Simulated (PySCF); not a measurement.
The aim was a calculation of F₄Ti, charge -1, doublet, at a GFN2-xTB geometry (such geometries of metal compounds can be far from the true shape) (the multiplicity is a formal guess) with HF/def2-SVP (PySCF).

The PySCF input:
```python
from pyscf import gto, scf

mol = gto.M(
    atom='''
Ti
F  1 1.797392
F  1 1.797392 2 99.877133
F  1 1.797392 2 99.877133 3 -135.004363
F  1 1.797392 4 99.877133 2 135.004363
''',
    basis='def2-svp',
    charge=-1,
    verbose=4,
)

mf = scf.UHF(mol)
mf.kernel()
mf.analyze()
```

It wrote (shortened):

```
Traceback (most recent call last):
  File "input.py", line 3, in <module>
  File "site-packages/pyscf/gto/mole.py", line 119, in M
  File "site-packages/pyscf/gto/mole.py", line 2604, in build
  File "site-packages/pyscf/gto/mole.py", line 2392, in nelec
RuntimeError: Electron number 59 and spin 0 are not consistent
Note mol.spin = 2S = Nalpha - Nbeta, not 2S+1
```

Question: Find the mistake and give the fix.

Answer: spin was left out for an open shell. The program stops before any SCF cycle: `RuntimeError: Electron number 59 and spin 0 are not consistent`. Mend: spin=1.
```diff
     charge=-1,
+    spin=1,
 )
```
The mended run converges to -1246.07509 Eh.
